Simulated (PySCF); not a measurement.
# Spinor energies of Am⁷²⁺ (americium, charge +72)

Start: [Ar] 3d5; 3d3/2 filled at m_j = -3/2, -1/2, +1/2, +3/2; 3d5/2 filled at m_j = +5/2. Calculated with PySCF 2.14 in an even-tempered Gaussian basis (15 s from 27 bohr⁻², ratio 2.8; 13 p from 35 bohr⁻², ratio 2.8; 8 d from 35 bohr⁻², ratio 2.8; 3 f from 110 bohr⁻², ratio 3): generalised Hartree-Fock with the X2C-1e Hamiltonian and a Gaussian nucleus; one run each with spin-orbit coupling (SO) switched off, then screened by Boettger's factors.

```tsv
spinor shell	electrons	ε, spin-free (eV)	ε, screened SO (eV)	weight of nominal j (screened SO)	rms radius, screened SO (bohr)
1s1/2	2	-131436.4	-131329.6	1.000	0.0145
2s1/2	2	-29475.2	-29435.6	1.000	0.0586
2p1/2	2	-25263.5	-28637.1	1.000	0.0489
2p3/2	4	-25263.5	-24074.7	1.000	0.0586
3s1/2	2	-11148.1	-11135.6	1.000	0.146
3p1/2	2	-9938.3	-10819.9	1.000	0.138
3p3/2	4	-9938.3	-9616.3	1.000	0.156
3d3/2	4	-9084.7	-9199.3	0.999	0.132
3d5/2	1	-9084.7	-8954.7	1.000	0.136
```

```csv
quantity,spin-free,screened SO
E (hartree),-24675.31248,-24791.71609
M_J,5/2,5/2
⟨J²⟩,8.750,8.751
⟨L²⟩,0.000,7.332
⟨S²⟩,8.750,2.662
```

Each row is a mean over spinors that exchange with the open shell spreads.

Breit and QED terms are absent; they matter most for the inner s and p1/2 levels.

Densities and radii are taken from the X2C orbitals without a picture-change correction, which distorts them close to the nucleus.

Without spin-orbit coupling the j labels of p, d and f shells carry no meaning; the spin-free column gives the mean over the occupied spinors of each nl shell.

Run times: of two timed runs behind this, the shorter took 6.5 s of wall time and the longer 17 s, on one thread of Arm Neoverse N1. The hosts were shared, so the times are rough. Work shared with other runs, such as the integrals, isn't counted.
